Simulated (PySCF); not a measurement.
C2H7NOSi2, SMILES C1([SiH2]O)=NC[SiH2]1.

Geometry optimised at B3LYP-D3(BJ)/def2-SVP. This is a generated structure with no PubChem entry under its InChIKey; it may be hypothetical. The values are those of a single conformer.

Two levels are set side by side: PBE/def2-TZVP (PySCF) and CAM-B3LYP/def2-TZVP (PySCF). Same geometry, gas phase. Differences are taken from unrounded values.

```
quantity                     CAM-B3LYP    PBE  PBE minus CAM-B3LYP
---------------------------  ---------  -----  -------------------
orbital gap (eV)                  8.34   3.38                -4.96
highest occupied level (eV)      -8.49  -5.84                 2.66
lowest empty level (eV)          -0.15  -2.45                -2.30
dipole moment (D)                 3.23   2.89                -0.34
mean polarisability (bohr³)       82.3   88.0                  5.7
```

PBE's occupied levels lie high since its potential decays too fast outside the molecule; exact exchange lowers them and widens the gap. Loosely held outer electrons make PBE densities more polarisable. Differences between two approximate levels are no errors against the true value.

Rough cost on one machine, each run with all the roots and properties that it gave: CAM-B3LYP against PBE within a factor of 2.
